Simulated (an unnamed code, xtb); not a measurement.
# Isomers of C2H5ClGe in order of energy

3 gas-phase structures of C2H5ClGe, from a drawn sample of its isomers (lower ones may exist). Each was relaxed with GFN2-xTB:

A. `C=[C](Cl)[GeH3]`, a singlet
B. `Cl/C=[CH]\[GeH3]`, a singlet
C. `Cl/C=[CH]/[GeH3]`, a singlet

Q: Make a reasoned guess at their ranking by r2SCAN-D4/def2-SVP single-point energy.

A: Calculated order at r2SCAN-D4/def2-SVP: C (0.0), B (0.2), A (1.4) kcal/mol. Less than 1 kcal/mol parts C and B, so the order within that pair means little.

Energies above the lowest of each column, in kcal/mol; the last columns are at B3LYP-D3(BJ)/def2-SVP geometries:

```json
{"structure": "C", "GFN2-xTB": "2.8", "HF/STO-3G": "0.0", "r2SCAN-D4/def2-SVP": "0.0", "B3LYP-D3(BJ)/def2-SVP": "0.4", "CCSD(T)/def2-SVP + ΔMP2/def2-TZVPP": "0.0"}
{"structure": "B", "GFN2-xTB": "0.0", "HF/STO-3G": "2.4", "r2SCAN-D4/def2-SVP": "0.2", "B3LYP-D3(BJ)/def2-SVP": "0.0", "CCSD(T)/def2-SVP + ΔMP2/def2-TZVPP": "0.2"}
{"structure": "A", "GFN2-xTB": "2.0", "HF/STO-3G": "1.8", "r2SCAN-D4/def2-SVP": "1.4", "B3LYP-D3(BJ)/def2-SVP": "0.8", "CCSD(T)/def2-SVP + ΔMP2/def2-TZVPP": "0.4"}
```

CCSD(T)/def2-SVP + ΔMP2/def2-TZVPP has A and B and C within 1 kcal/mol of each other at the bottom, and every level picks one of them. ΔMP2 is the change of the MP2 energy from the smaller to the larger basis.

Programs: unnamed code, xtb 6.7.1.

Wall time of the runs with 9 atoms in the input: unnamed code (18 runs), 0.85 s to 4.8 min each. They ran on 2 threads of Intel Xeon at 2.5 GHz (Skylake/Cascade Lake). The times give a sense of scale. The hosts were shared, and the unnamed code was a development build.
